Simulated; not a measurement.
Neutral francium, configuration [Rn] 7s1 (the NIST ground configuration). Calculated with a radial shooting solver on a logarithmic mesh with Libxc functionals: scalar-relativistic Kohn-Sham, PBEsol, spin-polarised, spherical densities, finite nucleus; open shells are filled with parallel spins first (spin-orbit coupling, left out, can overturn this in heavy ions); Fermi nuclear charge, rms radius 5.6951 fm.

Local quantities along the radius. ELF = 1/(1 + alpha^2) is the electron localisation function; alpha = (tau - tau_W)/tau_unif compares the Pauli kinetic energy density with that of the uniform gas (summed over spins). tau is taken from the large components.

```
   r/bohr * ELF (the largest magnitude, 1, reaches the edge; | marks zero)
0.0006781 |                                                      *
0.0009413 |                                                      *
 0.001307 |                                                      *
 0.001814 |                                                      *
 0.002518 |                                                      *
 0.003496 |                                                      *
 0.004853 |                                                      *
 0.006736 |                                                     *
 0.009352 |                                                  *
  0.01298 |                                      *
  0.01802 |                    *
  0.02502 |                    *
  0.03473 |                                   *
  0.04821 |                                       *
  0.06692 |                        *
   0.0929 |                     *
    0.129 |                                     *
    0.179 |                          *
   0.2485 |                    *
    0.345 |                                      *
   0.4789 |                         *
   0.6595 |                     *
   0.9156 |                                   *
    1.271 |                    *
    1.764 |                            *
    2.449 |                                      *
      3.4 |                 *
     4.72 |                  *
    6.552 |                                                   *
    9.096 |                                                      *
    12.63 |                                                      *
```

On this mesh the ELF has minima near r = 0.021, 0.079, 0.21, 0.56, 1.5, 4.0 bohr, which separate the shells, and maxima near 0.048 (0.73), 0.13 (0.70), 0.34 (0.72), 0.92 (0.66), 2.4 (0.70).

Time and hardware: the calculation behind this took 0.39 s of wall time on one thread (processor not recorded).
